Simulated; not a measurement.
Relaxation of C₆H₁₂CuNO⁻, that is Cu(NCMe)(OtBu) with one electron more with UKS PBE-D4/def2-SVP.

```sh
$ dft run in.yaml --threads 4 --pin off --events-out ev --progress --plain --max-ram 6963MiB
```

```yaml
crystal:
  periodic: [false, false, false]
  atoms:
    - {symbol: Cu, position_ang: [0.594826, 0.680976, 0.783466]}
    - {symbol: N, position_ang: [0.647917, 0.759972, 2.577715]}
    - {symbol: C, position_ang: [0.671907, 0.801201, 3.751664]}
    - {symbol: C, position_ang: [0.698968, 0.849828, 5.200735]}
    - {symbol: H, position_ang: [0.418934, 1.860603, 5.562421]}
    - {symbol: H, position_ang: [1.713098, 0.609184, 5.580981]}
    - {symbol: H, position_ang: [-0.016962, 0.115886, 5.623969]}
    - {symbol: O, position_ang: [0.620982, 0.695930, -1.002734]}
    - {symbol: C, position_ang: [-0.127225, -0.163620, -1.824121]}
    - {symbol: C, position_ang: [-1.636822, 0.015818, -1.558289]}
    - {symbol: C, position_ang: [0.193083, 0.218454, -3.283499]}
    - {symbol: C, position_ang: [0.272403, -1.632495, -1.570359]}
    - {symbol: H, position_ang: [-2.269694, -0.602467, -2.230195]}
    - {symbol: H, position_ang: [-1.866680, -0.266716, -0.507878]}
    - {symbol: H, position_ang: [-1.915122, 1.081000, -1.691419]}
    - {symbol: H, position_ang: [-0.073938, 1.280311, -3.456747]}
    - {symbol: H, position_ang: [-0.354961, -0.410942, -4.014890]}
    - {symbol: H, position_ang: [1.281211, 0.110614, -3.465677]}
    - {symbol: H, position_ang: [0.034516, -1.907474, -0.519809]}
    - {symbol: H, position_ang: [1.365718, -1.751591, -1.712516]}
    - {symbol: H, position_ang: [-0.252130, -2.344470, -2.242817]}
basis:
  gaussian: {orbitals: def2-SVP}
total_charge: -1
magnetization: {spin_polarized: true, initial_magnetization: 1}
hamiltonian: {xc: pbe, dispersion: d4}
scf: {lower_state_search: "off"}
output: {orbitals: {seedname: orbitals}}
relax: {f_tol: 0.03, max_steps: 70}
```

Hardware: 4 threads of Arm Neoverse V1 on a shared host. Wall time 2.7 min.

Positions (Å) and forces (eV/Å) at steps 1, 2, 3, 4, 5, 6, 7, 8, 9, 10, 11, 12, 13 of 34:

```xyz
21
step=1 energy=-54562.7391 eV
Cu    0.595    0.681    0.783   -0.467   -0.533    0.660
N     0.648    0.760    2.578   -0.246   -0.306   -3.274
C     0.672    0.801    3.752    1.302    1.442    3.349
C     0.699    0.850    5.201    0.225    0.202   -1.267
H     0.419    1.861    5.562   -0.013   -0.087    0.059
H     1.713    0.609    5.581   -0.075   -0.012    0.022
H    -0.017    0.116    5.624   -0.920   -0.924    1.187
O     0.621    0.696   -1.003    0.005    0.000   -0.985
C    -0.127   -0.164   -1.824    0.369    0.427    0.528
C    -1.637    0.016   -1.558   -0.075   -0.075   -0.024
C     0.193    0.218   -3.283   -0.035   -0.041   -0.031
C     0.272   -1.632   -1.570   -0.062   -0.085   -0.024
H    -2.270   -0.602   -2.230   -0.090   -0.082   -0.119
H    -1.867   -0.267   -0.508    0.067    0.031    0.042
H    -1.915    1.081   -1.691    0.019    0.060    0.010
H    -0.074    1.280   -3.457   -0.008    0.056    0.020
H    -0.355   -0.411   -4.015   -0.062   -0.071   -0.107
H     1.281    0.111   -3.466    0.058    0.000    0.019
H     0.035   -1.907   -0.520    0.019    0.071    0.043
H     1.366   -1.752   -1.713    0.057    0.028    0.009
H    -0.252   -2.344   -2.243   -0.068   -0.101   -0.117
21
step=2 energy=-54563.0364 eV
Cu    0.549    0.628    0.795   -0.273   -0.288    0.606
N     0.675    0.791    2.585   -0.337   -0.379   -0.612
C     0.726    0.863    3.787    1.121    1.224    0.678
C     0.705    0.858    5.237   -0.193   -0.227   -0.778
H     0.431    1.862    5.620   -0.040    0.011    0.051
H     1.714    0.621    5.628    0.013   -0.041    0.058
H    -0.021    0.114    5.723   -0.393   -0.408    0.532
O     0.611    0.685   -1.006   -0.050   -0.070   -0.748
C    -0.128   -0.164   -1.837    0.191    0.222    0.296
C    -1.643    0.004   -1.587   -0.085   -0.016    0.001
C     0.195    0.219   -3.297    0.011    0.012   -0.049
C     0.262   -1.640   -1.598   -0.002   -0.085    0.002
H    -2.272   -0.616   -2.267   -0.010   -0.004   -0.015
H    -1.867   -0.276   -0.535    0.017    0.016    0.006
H    -1.919    1.072   -1.717   -0.006    0.009    0.003
H    -0.071    1.284   -3.462    0.003    0.014   -0.007
H    -0.351   -0.407   -4.038    0.000    0.001   -0.009
H     1.286    0.114   -3.471    0.013    0.005   -0.007
H     0.025   -1.908   -0.546    0.011    0.019    0.005
H     1.358   -1.756   -1.736    0.010   -0.005    0.003
H    -0.264   -2.349   -2.278   -0.003   -0.011   -0.015
21
step=3 energy=-54563.2947 eV
Cu    0.473    0.553    0.818    0.129    0.139    0.329
N     0.739    0.861    2.587   -0.403   -0.411    1.005
C     0.860    1.008    3.800    0.692    0.726   -1.150
C     0.704    0.857    5.242   -0.476   -0.489    0.464
H     0.413    1.838    5.682    0.034   -0.062   -0.044
H     1.693    0.607    5.688   -0.050    0.030   -0.031
H    -0.047    0.080    5.752    0.168    0.167   -0.460
O     0.592    0.663   -1.014   -0.027   -0.025   -0.002
C    -0.133   -0.171   -1.847    0.043    0.055    0.011
C    -1.655   -0.004   -1.606   -0.012   -0.015   -0.039
C     0.199    0.224   -3.307   -0.022   -0.024   -0.040
C     0.255   -1.652   -1.616   -0.013   -0.016   -0.036
H    -2.283   -0.623   -2.287   -0.022    0.002    0.019
H    -1.873   -0.278   -0.550   -0.012   -0.015   -0.016
H    -1.929    1.065   -1.733    0.006   -0.019   -0.009
H    -0.064    1.290   -3.468   -0.002   -0.017    0.010
H    -0.341   -0.397   -4.056    0.010    0.011   -0.018
H     1.292    0.121   -3.476   -0.017   -0.006    0.010
H     0.022   -1.913   -0.560   -0.012   -0.014   -0.016
H     1.352   -1.767   -1.750   -0.020    0.003   -0.007
H    -0.270   -2.361   -2.297    0.006   -0.021    0.019
21
step=4 energy=-54563.4457 eV
Cu    0.458    0.536    0.863    0.304    0.331    0.156
N     0.796    0.923    2.616   -0.289   -0.293    1.147
C     0.989    1.147    3.815    0.248    0.256   -1.294
C     0.707    0.860    5.245   -0.641   -0.659    0.532
H     0.395    1.810    5.739   -0.013   -0.070   -0.039
H     1.668    0.590    5.740   -0.058   -0.022   -0.022
H    -0.084    0.037    5.631    0.602    0.617   -0.695
O     0.578    0.650   -0.993   -0.117   -0.121    0.174
C    -0.135   -0.172   -1.841   -0.172   -0.199   -0.203
C    -1.663   -0.016   -1.621    0.020    0.069    0.070
C     0.196    0.221   -3.304    0.080    0.092    0.019
C     0.244   -1.661   -1.630    0.065    0.026    0.069
H    -2.293   -0.634   -2.305    0.053    0.020    0.033
H    -1.884   -0.291   -0.566   -0.052   -0.011   -0.013
H    -1.934    1.054   -1.747   -0.032   -0.020   -0.001
H    -0.065    1.289   -3.459    0.007   -0.008   -0.019
H    -0.337   -0.394   -4.066    0.015    0.017    0.082
H     1.291    0.120   -3.466   -0.010    0.006   -0.018
H     0.009   -1.925   -0.575   -0.004   -0.051   -0.012
H     1.341   -1.772   -1.762   -0.016   -0.033    0.000
H    -0.279   -2.372   -2.314    0.011    0.056    0.032
21
step=5 energy=-54563.5962 eV
Cu    0.476    0.555    0.891    0.319    0.353    0.084
N     0.831    0.962    2.642   -0.171   -0.178    0.805
C     1.091    1.258    3.816   -0.055   -0.061   -0.787
C     0.712    0.866    5.232   -0.521   -0.531    0.150
H     0.362    1.774    5.779   -0.001   -0.101   -0.108
H     1.636    0.556    5.777   -0.084   -0.013   -0.088
H    -0.090    0.026    5.436    0.635    0.660   -0.468
O     0.555    0.626   -0.975    0.007    0.012    0.403
C    -0.150   -0.188   -1.836    0.067    0.083    0.067
C    -1.677   -0.021   -1.617    0.025   -0.105   -0.092
C     0.205    0.230   -3.289   -0.092   -0.107   -0.005
C     0.241   -1.675   -1.624   -0.106    0.013   -0.089
H    -2.291   -0.640   -2.313   -0.035    0.028    0.050
H    -1.915   -0.300   -0.567   -0.002   -0.016   -0.027
H    -1.952    1.048   -1.746    0.023   -0.026   -0.004
H    -0.057    1.297   -3.450   -0.011   -0.024    0.050
H    -0.330   -0.387   -4.047    0.037    0.043   -0.014
H     1.298    0.128   -3.456   -0.023   -0.015    0.051
H     0.004   -1.956   -0.575   -0.016   -0.005   -0.025
H     1.338   -1.789   -1.759   -0.029    0.019   -0.002
H    -0.284   -2.370   -2.321    0.033   -0.029    0.050
21
step=6 energy=-54563.6658 eV
Cu    0.520    0.585    0.877    0.231    0.256    0.634
N     0.834    0.934    2.633   -0.224   -0.208   -0.065
C     1.125    1.280    3.776    0.022   -0.033   -0.555
C     0.714    0.865    5.160   -0.234   -0.277    0.476
H     0.372    1.783    5.687   -0.035   -0.056    0.162
H     1.635    0.541    5.696   -0.086   -0.002    0.107
H    -0.088    0.047    5.338    0.403    0.411   -0.452
O     0.539    0.616   -0.937   -0.002    0.078    0.169
C    -0.166   -0.196   -1.785    0.070   -0.005   -0.648
C    -1.695   -0.046   -1.615   -0.063    0.078    0.117
C     0.221    0.255   -3.224   -0.070   -0.155   -0.012
C     0.217   -1.686   -1.607    0.067   -0.031    0.041
H    -2.288   -0.639   -2.350    0.029    0.008    0.034
H    -1.972   -0.363   -0.586   -0.021    0.023   -0.023
H    -1.962    1.027   -1.720   -0.030   -0.040    0.022
H    -0.049    1.321   -3.364   -0.035    0.002    0.034
H    -0.271   -0.350   -4.017    0.002   -0.001   -0.067
H     1.322    0.179   -3.338   -0.003   -0.031   -0.006
H    -0.055   -2.003   -0.577    0.006   -0.013   -0.015
H     1.319   -1.785   -1.706   -0.030   -0.025    0.007
H    -0.274   -2.366   -2.341    0.002    0.021    0.043
21
step=7 energy=-54563.7455 eV
Cu    0.555    0.629    0.903    0.096    0.103    0.281
N     0.835    0.936    2.655   -0.097   -0.079    0.146
C     1.175    1.329    3.774    0.051    0.038   -0.103
C     0.730    0.881    5.161   -0.238   -0.270   -0.006
H     0.345    1.750    5.747   -0.025   -0.079   -0.109
H     1.605    0.509    5.747   -0.100   -0.021   -0.114
H    -0.072    0.066    5.144    0.317    0.313    0.025
O     0.527    0.617   -0.916    0.030    0.023   -0.247
C    -0.161   -0.191   -1.791   -0.237   -0.298   -0.116
C    -1.694   -0.051   -1.611   -0.080    0.084    0.058
C     0.216    0.241   -3.234    0.107    0.181    0.157
C     0.212   -1.684   -1.607    0.102   -0.049    0.119
H    -2.289   -0.642   -2.344    0.029   -0.004   -0.001
H    -1.975   -0.374   -0.585    0.036    0.014   -0.009
H    -1.972    1.019   -1.708   -0.017    0.010    0.002
H    -0.062    1.309   -3.345    0.045    0.009   -0.101
H    -0.261   -0.348   -4.049   -0.038   -0.038    0.110
H     1.319    0.168   -3.328   -0.002    0.028   -0.082
H    -0.070   -2.002   -0.579    0.022    0.011   -0.005
H     1.313   -1.791   -1.696    0.010   -0.029    0.001
H    -0.276   -2.371   -2.336   -0.010    0.053   -0.007
21
step=8 energy=-54563.7696 eV
Cu    0.603    0.685    0.890   -0.019    0.025    0.043
N     0.833    0.956    2.646    0.024   -0.008    0.075
C     1.196    1.352    3.758   -0.042   -0.043   -0.002
C     0.712    0.857    5.121   -0.157   -0.178   -0.005
H     0.300    1.699    5.727    0.037   -0.072   -0.081
H     1.563    0.443    5.715   -0.079    0.046   -0.084
H    -0.084    0.054    5.029    0.189    0.193    0.061
O     0.539    0.635   -0.933    0.101    0.105    0.010
C    -0.161   -0.191   -1.784    0.071    0.106    0.047
C    -1.691   -0.035   -1.583    0.004   -0.079    0.011
C     0.209    0.236   -3.230   -0.057   -0.106   -0.061
C     0.230   -1.678   -1.571   -0.070    0.007   -0.030
H    -2.295   -0.641   -2.297   -0.017    0.003    0.017
H    -1.950   -0.341   -0.546    0.011    0.009   -0.019
H    -1.974    1.033   -1.692    0.039   -0.007   -0.012
H    -0.062    1.302   -3.384   -0.035   -0.046    0.037
H    -0.297   -0.384   -4.005    0.035    0.049   -0.011
H     1.309    0.159   -3.364   -0.030   -0.042    0.020
H    -0.036   -1.979   -0.534   -0.001    0.030   -0.020
H     1.329   -1.792   -1.676   -0.012    0.035   -0.015
H    -0.273   -2.369   -2.285    0.010   -0.029    0.018
21
step=9 energy=-54563.7833 eV
Cu    0.619    0.724    0.870   -0.008   -0.015   -0.016
N     0.833    0.959    2.632   -0.004   -0.002   -0.001
C     1.188    1.338    3.751   -0.027   -0.027   -0.005
C     0.689    0.827    5.099   -0.039   -0.047    0.014
H     0.275    1.666    5.703    0.016   -0.008   -0.001
H     1.535    0.411    5.691   -0.005    0.020    0.003
H    -0.101    0.032    5.006    0.030    0.034   -0.015
O     0.565    0.668   -0.957    0.068    0.073   -0.021
C    -0.149   -0.175   -1.782    0.017    0.007    0.028
C    -1.676   -0.021   -1.557    0.020   -0.013   -0.009
C     0.195    0.214   -3.244   -0.074   -0.068   -0.046
C     0.242   -1.658   -1.548   -0.015    0.012    0.009
H    -2.292   -0.646   -2.244    0.002    0.017    0.022
H    -1.914   -0.299   -0.507    0.012    0.012   -0.024
H    -1.956    1.045   -1.691   -0.006   -0.009    0.001
H    -0.079    1.276   -3.417   -0.001   -0.020    0.021
H    -0.328   -0.418   -3.997    0.023    0.031    0.010
H     1.291    0.125   -3.401   -0.026   -0.009    0.026
H     0.000   -1.931   -0.498    0.012    0.007   -0.021
H     1.339   -1.770   -1.677   -0.009   -0.002    0.003
H    -0.276   -2.367   -2.234    0.015    0.005    0.024
21
step=10 energy=-54563.7959 eV
Cu    0.669    0.789    0.815   -0.002   -0.025   -0.032
N     0.830    0.962    2.589   -0.003    0.006    0.018
C     1.162    1.307    3.727    0.002    0.001   -0.065
C     0.638    0.765    5.050    0.085    0.103   -0.006
H     0.212    1.591    5.659   -0.022    0.040    0.050
H     1.475    0.346    5.648    0.049   -0.026    0.055
H    -0.143   -0.026    4.932   -0.123   -0.128   -0.054
O     0.629    0.737   -1.019   -0.050   -0.048   -0.116
C    -0.120   -0.146   -1.779   -0.034    0.001   -0.018
C    -1.639    0.022   -1.502   -0.012   -0.027    0.070
C     0.152    0.168   -3.276    0.013   -0.065    0.027
C     0.281   -1.617   -1.487   -0.024   -0.018    0.024
H    -2.288   -0.641   -2.125    0.079    0.071    0.063
H    -1.828   -0.195   -0.426   -0.002    0.025   -0.095
H    -1.924    1.080   -1.685   -0.008   -0.045    0.016
H    -0.122    1.225   -3.482    0.011   -0.015    0.010
H    -0.412   -0.491   -3.976    0.039    0.043    0.076
H     1.238    0.057   -3.478   -0.035    0.016    0.000
H     0.092   -1.832   -0.410    0.020    0.018   -0.104
H     1.371   -1.736   -1.666   -0.041   -0.013    0.018
H    -0.271   -2.366   -2.108    0.059    0.085    0.064
21
step=11 energy=-54563.8007 eV
Cu    0.694    0.818    0.783    0.007   -0.019    0.019
N     0.832    0.964    2.563    0.009    0.025    0.013
C     1.152    1.301    3.707   -0.013   -0.015   -0.047
C     0.614    0.738    5.018    0.063    0.079   -0.006
H     0.173    1.552    5.633   -0.019    0.019    0.026
H     1.447    0.318    5.624    0.028   -0.022    0.031
H    -0.159   -0.059    4.874   -0.076   -0.081   -0.033
O     0.654    0.767   -1.051   -0.055   -0.052   -0.105
C    -0.112   -0.131   -1.776    0.048   -0.024    0.017
C    -1.623    0.041   -1.465   -0.009    0.003   -0.033
C     0.139    0.145   -3.284   -0.070   -0.008    0.061
C     0.294   -1.595   -1.462   -0.009   -0.032    0.045
H    -2.282   -0.634   -2.060    0.045    0.051    0.040
H    -1.793   -0.153   -0.382    0.032    0.010   -0.075
H    -1.914    1.095   -1.664   -0.012   -0.025    0.012
H    -0.136    1.197   -3.507    0.009   -0.005   -0.016
H    -0.439   -0.529   -3.957    0.027    0.032    0.042
H     1.222    0.028   -3.504   -0.034    0.005    0.024
H     0.122   -1.787   -0.378    0.016    0.003   -0.069
H     1.381   -1.720   -1.655   -0.027   -0.008    0.013
H    -0.267   -2.356   -2.056    0.040    0.065    0.040
21
step=12 energy=-54563.8036 eV
Cu    0.728    0.847    0.752    0.003   -0.007    0.069
N     0.841    0.972    2.537    0.030    0.041   -0.007
C     1.143    1.302    3.688   -0.035   -0.037    0.001
C     0.591    0.711    4.983   -0.011    0.004   -0.006
H     0.125    1.509    5.606    0.006   -0.019   -0.018
H     1.417    0.291    5.599   -0.008   -0.001   -0.007
H    -0.171   -0.097    4.806    0.022    0.024    0.007
O     0.684    0.793   -1.082   -0.056   -0.075   -0.081
C    -0.098   -0.123   -1.770    0.006    0.079   -0.038
C    -1.602    0.064   -1.438   -0.005   -0.013    0.030
C     0.114    0.125   -3.286    0.021   -0.025    0.052
C     0.311   -1.578   -1.429   -0.003    0.001   -0.003
H    -2.273   -0.619   -2.009    0.010    0.007    0.007
H    -1.752   -0.112   -0.351   -0.005    0.005   -0.008
H    -1.896    1.113   -1.650    0.007   -0.003    0.002
H    -0.163    1.172   -3.527    0.001   -0.011    0.004
H    -0.478   -0.562   -3.931    0.012    0.011    0.014
H     1.191    0.002   -3.524   -0.004    0.004   -0.016
H     0.153   -1.750   -0.342    0.002    0.005   -0.009
H     1.394   -1.710   -1.633    0.002    0.000    0.001
H    -0.258   -2.348   -1.999    0.006    0.011    0.005
21
step=13 energy=-54563.8043 eV
Cu    0.735    0.850    0.748   -0.004   -0.005    0.043
N     0.845    0.978    2.532    0.030    0.035   -0.010
C     1.140    1.304    3.686   -0.023   -0.026    0.002
C     0.586    0.706    4.976   -0.009   -0.004   -0.006
H     0.113    1.499    5.599    0.003   -0.006   -0.005
H     1.412    0.287    5.594   -0.003    0.001   -0.003
H    -0.171   -0.105    4.794    0.011    0.011    0.000
O     0.687    0.795   -1.088   -0.032   -0.030   -0.040
C    -0.098   -0.120   -1.770    0.038    0.031   -0.007
C    -1.599    0.068   -1.430   -0.001   -0.001   -0.001
C     0.112    0.119   -3.287   -0.004    0.005    0.034
C     0.313   -1.575   -1.425   -0.005   -0.008    0.000
H    -2.274   -0.615   -1.996   -0.001   -0.001   -0.001
H    -1.744   -0.105   -0.343    0.001    0.001    0.003
H    -1.892    1.117   -1.643    0.000    0.002    0.000
H    -0.167    1.165   -3.531    0.000    0.003   -0.006
H    -0.481   -0.570   -3.927   -0.005   -0.006   -0.001
H     1.188   -0.004   -3.528    0.003    0.001   -0.002
H     0.158   -1.742   -0.338    0.000    0.000    0.004
H     1.395   -1.707   -1.632    0.002    0.002   -0.001
H    -0.258   -2.345   -1.993   -0.001   -0.005   -0.001
```

The highest occupied level of the relaxed charge -1 doublet lies above zero (up to 1.92 eV). By energy differences its removal costs 0.21 eV (each at its own geometry, to the charge 0 singlet, at PBE0-D4/def2-TZVP). The relaxation made no stability test and no search for a lower SCF solution. No other spin state of charge -1 was run.
